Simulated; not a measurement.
`B[CH2][GeH2][F]` + `O[Si](F)(F)[SiH3]` → `B[Si](O)(F)F` + `[F][GeH2][CH2][SiH3]`  (redistribution)

Gas-phase electronic energies from the program, PBE0-D4/def2-TZVP geometries. CCSD(T)/CBS adds triple-zeta CCSD(T) − MP2 to the extrapolated MP2 energy (def2 sets, frozen cores). This one scheme is used for every species. DFT in def2-TZVPP. For Ge outer-core shells are correlated without core-valence functions, which leaves a few kJ/mol of doubt a bond. Scalar relativity is left out up to krypton. Each species was taken in one conformer, which may not be the lowest.

```
               species  ωB97X-V energy (Eh)
     `B[CH2][GeH2][F]`          -2243.25887
   `O[Si](F)(F)[SiH3]`           -856.45178
        `B[Si](O)(F)F`           -591.21294
`[F][GeH2][CH2][SiH3]`          -2508.48441
```

(1) Work out ΔE.

Largest T1 diagnostic among the species: 0.013.

Answers

(1) ΔE = (-591.21294) + (-2508.48441) − (-2243.25887) − (-856.45178) = 0.01330 Eh = +34.9 kJ/mol. CCSD(T)/CBS gives +33.9 kJ/mol.

From PBE to PBE0 (25 % exact exchange), in def2-TZVPP and without D4, ΔE moves by −4.9 kJ/mol. In def2-TZVPP, CCSD(T) changes the Hartree–Fock value by +6.3 kJ/mol (the triples alone add +1.8 kJ/mol) and MP2 changes it by +5.8 kJ/mol.

Wall-clock times of runs on species here: PBE0-D4/def2-TZVP vibrational analysis (2 runs), 34 s to 1.7 min each. They ran on 2 threads of AMD EPYC 7R13 or Arm Neoverse V2, plus one NVIDIA H100 GPU for one of the runs. Shared hosts and GPUs; development build.
